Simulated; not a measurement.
Results of a calculation; reference values are marked as such.
Task: Coulomb parameter of the 4d shell of the cadmium ion Cd2+ in the model configuration [Kr] 4d9 5s1, as a second difference U = [E(n + 0.5) + E(n - 0.5) - 2 E(n)] / (0.5)^2 with all orbitals relaxed. "Bare": the charge of the atom changes with n. "Screened": the 5s shell takes up the change at fixed total charge, which measures U(4d,4d) + U(5s,5s) - 2 U(4d,5s). Level of theory: scalar-relativistic Kohn-Sham, PBEsol, spin-unpolarised, spherical densities, point nucleus (a radial shooting solver on a logarithmic mesh with Libxc functionals). Estimate both.

Result: U(bare) = 15.036 eV, U(screened by 5s) = 2.525 eV, against the Slater integral F0(4d,4d) = 20.318 eV with frozen orbitals.

Cost: 5 timed runs behind this took 0.15 s of wall time each, on one thread of Arm Neoverse N1. The hosts were shared, so the times are rough.
